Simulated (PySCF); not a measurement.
AsH5O3Si, SMILES O[Si](O)(O)[AsH2]. Atoms are numbered in the order given.

```xyz
10

O     -1.1412    -0.0198     1.8272
Si    -0.8423     0.1004     0.1962
O     -1.2377     1.5709    -0.4449
O     -1.8193    -1.0548    -0.4732
As     1.4165    -0.1687    -0.4011
H     -0.5393     0.4512     2.4105
H     -2.1808     1.7367    -0.5512
H     -2.1240    -1.7296     0.1412
H      1.6310    -1.2247     0.6804
H      1.8454     0.9587     0.5351
```

Coordinates come from a PBE0-D3(BJ)/def2-SVP optimisation. This is a generated structure with no PubChem entry under its InChIKey; it may be hypothetical. One conformer was computed; it need not be the lowest.

Level of theory: PBE/def2-TZVP in PySCF.

ESP charges are fitted to the potential on shells at 1.4 to 2.0 van der Waals radii. Atomic charges (e):

```json
[
 {"atom": "O1", "IAO": "-0.79", "meta-Löwdin": "-0.74", "ESP fit": "-0.68", "Löwdin": "-0.10"},
 {"atom": "Si2", "IAO": "1.37", "meta-Löwdin": "1.28", "ESP fit": "___", "Löwdin": "-0.40"},
 {"atom": "O3", "IAO": "-0.78", "meta-Löwdin": "-0.73", "ESP fit": "-0.64", "Löwdin": "-0.09"},
 {"atom": "O4", "IAO": "-0.79", "meta-Löwdin": "-0.74", "ESP fit": "-0.64", "Löwdin": "-0.09"},
 {"atom": "As5", "IAO": "-0.10", "meta-Löwdin": "-0.15", "ESP fit": "___", "Löwdin": "0.17"},
 {"atom": "H6", "IAO": "0.37", "meta-Löwdin": "0.35", "ESP fit": "0.40", "Löwdin": "0.17"},
 {"atom": "H7", "IAO": "0.37", "meta-Löwdin": "0.35", "ESP fit": "0.43", "Löwdin": "0.18"},
 {"atom": "H8", "IAO": "0.38", "meta-Löwdin": "0.36", "ESP fit": "0.43", "Löwdin": "0.18"},
 {"atom": "H9", "IAO": "-0.01", "meta-Löwdin": "0.01", "ESP fit": "___", "Löwdin": "0.00"},
 {"atom": "H10", "IAO": "-0.01", "meta-Löwdin": "0.01", "ESP fit": "___", "Löwdin": "0.00"}
]
```

Q: Fill in the missing entries. (Estimate from the structure and the level; the computed values follow.)

A: 
- Si2, ESP fit: 0.80
- As5, ESP fit: -0.13
- H9, ESP fit: 0.01
- H10, ESP fit: 0.03

Q: Give the Mayer and Wiberg (Löwdin basis) orders of the bonds. (The exact figures need the calculation; the answer reports its results.)

A: 
```csv
bond,Mayer,Wiberg
O1–Si2,1.21,1.66
Si2–O3,1.27,1.70
Si2–O4,1.23,1.68
Si2–As5,1.02,1.29
O1–H6,0.88,1.02
O3–H7,0.88,1.01
O4–H8,0.87,1.01
As5–H9,0.94,0.97
As5–H10,0.94,0.97
```
